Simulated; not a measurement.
All-electron atom: Mt I in [Rn] 5f14 6d7 7s2 (a chosen configuration; the ground configuration is not known).

All-electron calculation, scalar-relativistic Kohn-Sham, MS2 meta-GGA, spin-polarised, spherical densities, finite nucleus; open shells are filled with parallel spins first (spin-orbit coupling, left out, can overturn this in heavy ions); meta-GGA in the generalised Kohn-Sham scheme; Fermi nuclear charge, rms radius 6.02 fm (estimated from 0.836 A^(1/3) + 0.57 fm). Program: a radial shooting solver on a logarithmic mesh with Libxc functionals.

Energy parts (hartree):
total: -43588.9921
kinetic: 56385.1002
electron-nucleus: -115003.1179
Hartree: 15673.8174
exchange-correlation: -644.7918

Orbitals (lengths in bohr, moments of r in powers of bohr; r(max) is where P^2 peaks; r(90%) holds 90 % of the orbital's charge):
orbital  occ.  eigenvalue (hartree)      <r^2>    r(max)   <1/r>  r(90%)
1s down     1             -6562.023  0.0001548  0.005664   174.5  0.0196
1s up       1             -6562.023  0.0001548  0.005664   174.5  0.0196
2s up       1             -1318.516   0.002257   0.03616   41.24  0.0685
2s down     1             -1318.514   0.002257   0.03616   41.24  0.0685
2p up       3             -1009.467   0.002285   0.03305   30.22  0.0708
2p down     3             -1009.465   0.002285   0.03305   30.22  0.0708
3s up       1             -350.6575    0.01462    0.1042   14.80   0.166
3s down     1             -350.6573    0.01462    0.1042   14.80   0.166
3p up       3             -267.7821    0.01720    0.1119   11.81   0.182
3p down     3             -267.7815    0.01720    0.1119   11.81   0.182
3d up       5             -214.4418    0.01465   0.09258   10.67   0.173
3d down     5             -214.4398    0.01465   0.09258   10.67   0.173
4s up       1             -98.53530    0.06549    0.2311   6.472   0.344
4s down     1             -98.53207    0.06549    0.2311   6.472   0.344
4p up       3             -71.67442    0.08158    0.2562   5.349   0.386
4p down     3             -71.67199    0.08158    0.2562   5.349   0.386
4d up       5             -51.31264    0.08806    0.2589   4.794   0.407
4d down     5             -51.30968    0.08806    0.2589   4.794   0.407
4f up       7             -32.00780    0.08042    0.2190   4.438   0.402
4f down     7             -32.00498    0.08041    0.2190   4.439   0.402
5s up       1             -24.63229     0.2565    0.4626   3.043   0.673
5s down     1             -24.62386     0.2565    0.4626   3.043   0.673
5p up       3             -15.82163     0.3402    0.5265   2.518   0.779
5p down     3             -15.81439     0.3402    0.5266   2.518   0.779
5d up       5              -8.52403     0.4422    0.5804   2.144   0.901
5d down     5              -8.51763     0.4419    0.5805   2.144   0.901
6s up       1              -4.11124      1.120    0.9334   1.351    1.41
6s down     1              -4.08484      1.113    0.9320   1.356    1.41
6p up       3              -1.87875      1.789     1.136   1.033    1.81
5f up       7              -1.83974     0.7075    0.6541   1.677    1.18
6p down     3              -1.83172      1.776     1.132   1.039    1.80
5f down     7              -1.82739     0.7015    0.6538   1.681    1.18
7s up       1              -0.31497      8.021     2.265  0.4761    3.90
7s down     1              -0.27260      8.538     2.294  0.4629    4.05
6d up       5              -0.24203      4.555     1.537  0.6593    3.03
6d down     2              -0.18549      4.847     1.532  0.6501    3.16

The highest occupied level is 6d down at -5.047 eV. The spin density at the nucleus is -11.88 e/bohr^3 (1s -0.39, 2s -8.74, 3s 2.29, 4s 8.87, 5s -2.13, 6s -93.97, 7s 82.20). The density falls to 0.001 e/bohr^3 at r = 4.53 bohr.

The calculation behind this took 0.32 s of wall time on one thread (processor not recorded).
